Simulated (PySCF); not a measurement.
Potential energy of CmO along the bond

Set-up: basis Cm ANO-RCC-VDZP, O ANO-RCC-VDZP; spin-free X2C with a Gaussian nucleus; PySCF 2.14. Energies in eV from Cm (5f7 6d1 7s2) + O in their ground configurations at the same level. All curves are PBE0. state 1: nonet, about 7.2 electrons in the 5f shell (Mulliken); state 2: Ms = 3 determinant of mixed spin, about 7.2 electrons in the 5f shell (Mulliken), a second solution, started from another occupation; state 3: septet, about 7.6 electrons in the 5f shell (Mulliken), real f orbitals that mix terms, a second solution, started from another occupation.

```json
{"R (Å)": "1.581", "state 1": "-5.218", "state 2": "-4.787", "state 3": "-2.873"}
{"R (Å)": "1.655", "state 1": "-6.224", "state 2": "-5.804", "state 3": "-3.717"}
{"R (Å)": "1.729", "state 1": "-6.792", "state 2": "-6.373", "state 3": "-4.172"}
{"R (Å)": "1.784", "state 1": "-6.996", "state 2": "-6.575", "state 3": "-4.326"}
{"R (Å)": "1.839", "state 1": "-7.054", "state 2": "-6.629", "state 3": "-4.361"}
{"R (Å)": "1.894", "state 1": "-6.994", "state 2": "-6.564", "state 3": "-4.306"}
{"R (Å)": "1.968", "state 1": "-6.777", "state 2": "-6.340", "state 3": "-4.131"}
{"R (Å)": "2.060", "state 1": "-6.346", "state 2": "-5.903", "state 3": "-3.802"}
{"R (Å)": "2.170", "state 1": "-5.691", "state 2": "-5.249", "state 3": "-3.330"}
{"R (Å)": "2.317", "state 1": "-4.718", "state 2": "-4.316", "state 3": "-2.717"}
```

Question: Put a parabola through the three lowest points of the state 1 curve and estimate Re, k and ωe (reduced mass 15.02 u; 1 eV/Å² = 0.16022 mdyn/Å; ωe = 1302.8·√(k/μ) cm⁻¹).

Answer: Through R = 1.784, 1.839, 1.894 Å the second-order coefficient is 19.5 eV/Å², so Re ≈ 1.839 Å, k ≈ 6.25 mdyn/Å and ωe ≈ 840 cm⁻¹. A polynomial fit of higher order to the unrounded PBE0 energies gives Re = 1.836 Å, k = 6.20 mdyn/Å, ωe = 837 cm⁻¹; anharmonicity and rounding make the difference.

The higher-order fit for each curve: state 1: Re = 1.836 Å, ωe = 837 cm⁻¹, De = 7.05 eV; state 2: Re = 1.834 Å, ωe = 844 cm⁻¹, minimum 6.63 eV below the ground-state fragments; state 3: Re = 1.831 Å, ωe = 747 cm⁻¹, minimum 4.36 eV below the ground-state fragments.

⟨S²⟩ of the unrestricted solution departs from its pure value on part of the curve, where spin states mix. These are scalar-relativistic numbers at best; spin–orbit coupling would shift them, the dissociation energy most. The state is the lowest single determinant that the PBE0 search found; with open d or f shells the true ground state can be another one.
